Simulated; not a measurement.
Oligo(ethylene): PBE-D4/def2-SVP single points on relaxed structures, gas phase. Binding counts from free atoms in the multiplicity of their measured ground term, without zero-point energy. The structures are stationary points that may keep the symmetry of their start.

| species | atoms | state | geometry | HOMO (eV) | LUMO (eV) | gap (eV) | binding per atom (eV) | point group (within 0.1 Å) |
| --- | --- | --- | --- | --- | --- | --- | --- | --- |
| CCCCCCCCCCCC | 38 | singlet | PBE-D4/def2-SVP | -6.97 | 0.81 | 7.78 | 4.28 | – |
| CCCCCCCCCCCCCC | 44 | singlet | PBE-D4/def2-SVP | -7.07 | 0.80 | 7.87 | 4.29 | – |

(1) Estimate the rows for CCCCCCCCCC (singlet, PBE-D4/def2-SVP geometry).

(1) 
```csv
species,atoms,state,geometry,HOMO (eV),LUMO (eV),gap (eV),binding per atom (eV),point group (within 0.1 Å)
CCCCCCCCCC,32,singlet,PBE-D4/def2-SVP,-7.13,0.98,8.11,4.26,–
```

The gap (eV) runs from 7.78 (CCCCCCCCCCCC) to 8.11 (CCCCCCCCCC). The binding per atom (eV) runs from 4.26 (CCCCCCCCCC) to 4.29 (CCCCCCCCCCCCCC).

Timing: 11 of the runs behind this (inputs of 32 to 44 atoms) took 4.4 to 47 s of wall time each (median 16 s), on 2 to 4 threads of AMD EPYC 7R13 or Arm Neoverse V1, plus one NVIDIA H100 GPU for 3 of the runs. The hosts and some GPUs were shared, so the times are rough. The program was a development build.
